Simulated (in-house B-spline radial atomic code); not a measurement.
Inner-shell binding energies (edges) and X-ray emission energies of free atoms and ions, as differences of relaxed hole-state energies with first-order Breit, QED and recoil terms, without correlation or multiplet splittings, in NIST's listed ground configurations. For neutral atoms such line energies lie within some 1 to 5 eV of tabulated X-ray lines (up to 20 eV for the heaviest). K = 1s, L1 = 2s, M5 = 3d5/2, N7 = 4f7/2. A dash marks a subshell that is part filled or wasn't run, or a line left out. Computed with an all-electron radial atomic-structure program (B-spline basis): Dirac-Hartree-Fock, average of the configuration, finite nuclei.

```json
{"ion": "Au+", "configuration": "[Xe] 4f14 5d10", "K edge (eV)": "80735.7", "L1 edge (eV)": "14377.4", "M5 edge (eV)": "2222.99", "M5-N7 (eV)": "2125.02"}
{"ion": "Tl+", "configuration": "[Xe] 4f14 5d10 6s2", "K edge (eV)": "85539.9", "L1 edge (eV)": "15367.7", "M5 edge (eV)": "2404.56", "M5-N7 (eV)": "2272.6"}
{"ion": "Pb+", "configuration": "[Xe] 4f14 5d10 6s2 6p1", "K edge (eV)": "?", "L1 edge (eV)": "?", "M5 edge (eV)": "?", "M5-N7 (eV)": "?"}
{"ion": "Bi+", "configuration": "[Xe] 4f14 5d10 6s2 6p2", "K edge (eV)": "?", "L1 edge (eV)": "?", "M5 edge (eV)": "?", "M5-N7 (eV)": "?"}
{"ion": "Po+", "configuration": "[Xe] 4f14 5d10 6s2 6p3", "K edge (eV)": "93111.6", "L1 edge (eV)": "16951.2", "M5 edge (eV)": "2697.79", "M5-N7 (eV)": "2503.37"}
{"ion": "At+", "configuration": "[Xe] 4f14 5d10 6s2 6p4", "K edge (eV)": "95736.4", "L1 edge (eV)": "17505.1", "M5 edge (eV)": "2799.54", "M5-N7 (eV)": "2582.8"}
{"ion": "Rn+", "configuration": "[Xe] 4f14 5d10 6s2 6p5", "K edge (eV)": "?", "L1 edge (eV)": "?", "M5 edge (eV)": "?", "M5-N7 (eV)": "?"}
{"ion": "Fr+", "configuration": "[Xe] 4f14 5d10 6s2 6p6", "K edge (eV)": "101136", "L1 edge (eV)": "18652.6", "M5 edge (eV)": "3009.01", "M5-N7 (eV)": "2745.43"}
{"ion": "Ac+", "configuration": "[Rn] 7s2", "K edge (eV)": "106767", "L1 edge (eV)": "19867.6", "M5 edge (eV)": "3236.5", "M5-N7 (eV)": "2913.16"}
{"ion": "Pa+", "configuration": "[Rn] 5f2 7s2", "K edge (eV)": "112607", "L1 edge (eV)": "21127.3", "M5 edge (eV)": "3456.4", "M5-N7 (eV)": "-"}
```

Task: Fill in the row of Pb+.

Result: K edge (eV): 88015; L1 edge (eV): 15882.9; M5 edge (eV): 2500.28; M5-N7 (eV): 2348.27.

Task: Fill in the row of Bi+.

Result: K edge (eV): 90538.7; L1 edge (eV): 16410.7; M5 edge (eV): 2598.03; M5-N7 (eV): 2425.19.

Task: Fill in the row of Rn+.

Result: K edge (eV): 98408.3; L1 edge (eV): 18071.6; M5 edge (eV): 2903.29; M5-N7 (eV): 2663.49.

Time and hardware: 49 timed runs behind this took 1.2 to 2.5 s of wall time each (median 1.7 s), on one thread (processor not recorded).
